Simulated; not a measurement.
The numbers below are computed, except where a source is named.
Co4+, 23 electrons, occupied as [Ar] 3d4 4p1 (not the ground configuration).

Code: a radial shooting solver on a logarithmic mesh with Libxc functionals. Model: scalar-relativistic Kohn-Sham, r2SCAN, spin-polarised, spherical densities, finite nucleus; open shells are filled with parallel spins first; meta-GGA in the generalised Kohn-Sham scheme; Fermi nuclear charge, rms radius 3.7875 fm.

Energy parts (hartree):
part                       energy
total                 -1388.13286
kinetic                1406.33607
electron-nucleus      -3264.82850
Hartree                 527.84529
exchange-correlation    -57.48571

Orbitals (lengths in bohr, moments of r in powers of bohr):
| orbital | occ. | eigenvalue (hartree) | <1/r> | <r> |
|---|---|---|---|---|
| 1s up | 1 | -282.7019 | 27.03 | 0.05621 |
| 1s down | 1 | -282.6985 | 27.03 | 0.05621 |
| 2s up | 1 | -36.25641 | 5.825 | 0.2552 |
| 2s down | 1 | -36.12162 | 5.840 | 0.2546 |
| 2p up | 3 | -31.38621 | 5.700 | 0.2252 |
| 2p down | 3 | -31.28136 | 5.714 | 0.2244 |
| 3s up | 1 | -6.60654 | 1.893 | 0.7491 |
| 3s down | 1 | -6.33317 | 1.872 | 0.7550 |
| 3p up | 3 | -5.17175 | 1.767 | 0.7757 |
| 3p down | 3 | -4.89783 | 1.746 | 0.7829 |
| 3d up | 4 | -2.89564 | 1.512 | 0.8313 |
| 3d down | 0 | -2.60793 | 1.494 | 0.8438 |
| 4p up | 1 | -1.48961 | 0.6094 | 2.167 |

The highest occupied level is 4p up at -40.534 eV. The configuration is held as typed, so some empty levels lie below it. Spin moment in Bohr magnetons: 5. The spin density at the nucleus is -0.883 e/bohr^3 (1s -0.129, 2s -3.903, 3s 3.148). The density falls to 0.001 e/bohr^3 at r = 3.33 bohr.

Time and hardware: the calculation behind this took 0.17 s of wall time on one thread (processor not recorded).
